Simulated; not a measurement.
Reactions of `[SiH]S`.

Computed with an electronic-structure code on PBE0-D4/def2-TZVP structures; ΔE is electronic, products minus reactants. CCSD(T)/CBS is the MP2 limit (def2-TZVPP, def2-QZVPP) plus CCSD(T) − MP2 in def2-TZVPP, frozen cores. Small cases extrapolate CCSD(T) itself. DFT in def2-TZVPP. Open shells (•) are unrestricted, without spin–orbit coupling. Spin–orbit coupling would lower the free atoms: a little for S, Si. Elements past krypton have def2 core potentials. Bonds to Br, Sb are less sure, by a few kJ/mol each and by 10 to 20 or more in all where they break to atoms, as the def2 sets lack core-valence functions. Scalar relativity is left out up to krypton. Each species was taken in one conformer, which may not be the lowest.

```
                                                             reaction  CCSD/CBS(def2) (kcal/mol)  B2PLYP (kcal/mol)
                                      `[SiH]S` + H₂O → `O[SiH]` + H₂S                       -2.5               -2.9
                                        `[SiH]S` → `[SH]`• + `[SiH]`•                       89.3               89.7
                  `[SiH]S` + `N[SiH](Br)CO` → `S[Si]Br` + `N[SiH2]CO`                       -2.6               -4.0
                 `[SiH]S` + `[OH][SbH][OH]` → `O[Si]S` + `[OH][SbH2]`                      -21.1              -21.8
                                           `[SiH]S` → 2 H• + S• + Si•                      249.2              249.3
 `[SiH]S` + `C[CH2][Al]([OH])[SH]` → `CC[SiH]` + `[OH][Al]([SH])[SH]`                        3.5                5.3
`[SiH]S` + `F[Si]N([SiH3])[SiH3]` → `[SiH3]N([SiH3])[Si]S` + `F[SiH]`                       13.4               14.3
                                      `[SiH]S` + NH₃ → `N[SiH]` + H₂S                        0.5                0.7
                                   `[SiH]S` + CH₃OH → `CO[SiH]` + H₂S                       -4.4               -4.8
                            `[SiH]S` + `CC#COC` → `CO[SiH]` + `CC#CS`                      -15.6              -15.4
```

Question: Give the CCSD(T)/CBS values in the same order. (An estimate is asked.)

Answer: the program gave: -1.5, 93.3, -3.0, -20.6, 254.7, 4.2, 13.1, 1.3, -3.9, -15.5 kcal/mol.

Largest T1 diagnostic: 0.034, for `[SiH]`•, so its coupled-cluster energy is less sure.

Extrapolated directly: `[SiH]S` + H₂O → `O[SiH]` + H₂S; `[SiH]S` → `[SH]`• + `[SiH]`•; `[SiH]S` → 2 H• + S• + Si•; `[SiH]S` + NH₃ → `N[SiH]` + H₂S.

Wall times of runs on species here (2 to 12 atoms): PBE0-D4/def2-TZVPP single point (24 runs), 0.2 to 8.5 s each on 2 to 4 threads, plus one NVIDIA H100 GPU for one of the runs; CCSD(T)/def2-TZVPP single point (24 runs), 0.3 s to 7.9 min each on 2 to 4 threads, plus one NVIDIA H100 GPU for 2 of the runs; PBE0-D4/def2-TZVP relaxation (24 runs), 0.6 s to 1.8 min each on 2 to 4 threads, plus one NVIDIA H100 GPU for 2 of the runs; PBE0-D4/def2-TZVP vibrational analysis (22 runs), 0.8 s to 7.4 min each on 2 to 4 threads, plus one NVIDIA H100 GPU for one of the runs. They ran on various AMD EPYC and Arm Neoverse processors (where recorded). Some hosts and some GPUs were shared with other jobs. The program was a development build.
